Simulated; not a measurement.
C5H5N, charge +1, doublet (typed; the unrestricted solution is spin-contaminated), geometry from GFN2-xTB (a state made from the parent by changing its charge; the spin is typed, not shown lowest). Base run: the program with HF/3-21G.

Geometry (Å):
```xyz
11

C     -0.4413     1.2589     0.0413
C     -1.3471     0.2348    -0.1576
C     -0.8394    -1.0709    -0.1939
N      0.4313    -1.2304    -0.0404
C      1.3278    -0.3224     0.1482
C      0.9094     1.0141     0.1986
H     -0.8005     2.2837     0.0749
H     -2.4086     0.3907    -0.2841
H     -1.4774    -1.9329    -0.3451
H      2.3671    -0.6052     0.2618
H      1.6441     1.7903     0.3556
```
Charge +1, spin multiplicity 2.
Orbitals are unrestricted.
All else is at the program's defaults.

Each row names what was changed in the base input (with any setting that the change needs).

```json
[
 {"change": "base", "basis functions": "64", "E (Eh)": "-245.02650", "core-seconds (rough)": "1"},
 {"change": "basis = def2-SV(P)", "basis functions": "94", "E (Eh)": "-246.20211", "core-seconds (rough)": "5"},
 {"change": "basis = 6-31G*", "basis functions": "100", "E (Eh)": "-246.40570", "core-seconds (rough)": "9"},
 {"change": "basis = pcseg-1", "basis functions": "109", "E (Eh)": "-246.32589", "core-seconds (rough)": "10"},
 {"change": "basis = def2-SVP", "basis functions": "109", "E (Eh)": "-246.21827", "core-seconds (rough)": "9"},
 {"change": "basis = 6-31+G*", "basis functions": "124", "E (Eh)": "-246.40819", "core-seconds (rough)": "10"},
 {"change": "basis = 6-311G**", "basis functions": "138", "E (Eh)": "-246.45703", "core-seconds (rough)": "10"},
 {"change": "basis = def2-SVPD", "basis functions": "160", "E (Eh)": "-246.22594", "core-seconds (rough)": "20"},
 {"change": "basis = 6-311++G**", "basis functions": "167", "E (Eh)": "-246.45858", "core-seconds (rough)": "20"},
 {"change": "basis = def2-TZVP", "basis functions": "216", "E (Eh)": "-246.49185", "core-seconds (rough)": "30"},
 {"change": "basis = pc-2", "basis functions": "250", "E (Eh)": "-246.48402", "core-seconds (rough)": "50"},
 {"change": "basis = pcseg-2", "basis functions": "250", "E (Eh)": "-246.47635", "core-seconds (rough)": "40"},
 {"change": "basis = def2-TZVPP", "basis functions": "256", "E (Eh)": "-246.49369", "core-seconds (rough)": "50"}
]
```

Totals compare only among sets that treat the same electrons; sets with core potentials leave the core out.
